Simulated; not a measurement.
The nobelium ion No77+, configuration [Ar] 3d7. All-electron calculation, non-relativistic Kohn-Sham, PBE, spin-polarised, spherical densities, point nucleus; open shells are filled with parallel spins first (spin-orbit coupling, left out, can overturn this in heavy ions); relativity is left out, which matters for an element this heavy. Program: a radial shooting solver on a logarithmic mesh with Libxc functionals.

Radial electron density D(r) = 4 pi r^2 rho(r):

r (bohr)  D(r) (e/bohr)    spin D(r)
0.001637          18.43    -0.000410
0.001816          21.88    -0.000486
0.002031          26.20    -0.000582
0.002254          30.83    -0.000684
0.002521          36.52    -0.000809
0.00282           43.00    -0.000949
0.003129          49.72     -0.00109
0.0035            57.70     -0.00126
0.003883          65.73     -0.00142
0.004343          74.93     -0.00159
0.004858          84.50     -0.00174
0.00539           93.48     -0.00183
0.006029          102.9     -0.00183
0.00669           111.1     -0.00165
0.007483          118.9     -0.00113
0.00837           125.2  -0.00000129
0.009287          129.3      0.00202
0.01039           131.7      0.00601
0.01153           131.9       0.0126
0.01289           130.3       0.0251
0.01442           127.5       0.0470
0.016             124.5       0.0816
0.0179            122.0        0.144
0.02002           121.8        0.249
0.02221           124.4        0.406
0.02484           131.0        0.676
0.02757           140.4         1.06
0.03083           152.7         1.69
0.03449           165.2         2.63
0.03827           174.5         3.87
0.0428            179.3         5.70
0.0475            177.4         7.93
0.05312           168.7         10.9
0.05942           155.0         14.5
0.06593           141.5         18.1
0.07375           130.3         21.9
0.08183           125.6         25.0
0.09153           127.1         27.3
0.1024            132.2         27.8
0.1136            135.1         26.6
0.1271            131.0         23.5
0.141             117.9         19.3
0.1577            95.12         14.2
0.1764            67.97         9.39
0.1957            44.11         5.73
0.2189            24.00         2.95
0.2429            11.80         1.39
0.2717            4.623        0.529
0.3039            1.487        0.167
0.3372           0.4264       0.0474
0.3771          0.08788      0.00977
0.4185          0.01595      0.00179
0.4681         0.001906     0.000217

D(r) has 3 maxima, at r = 0.0111, 0.0438, 0.115 bohr, and minima at 0.0192, 0.0838 bohr, inside which lie 1.94, 11.66 electrons.

Timing: the calculation behind this took 0.09 s on one thread (processor not recorded).
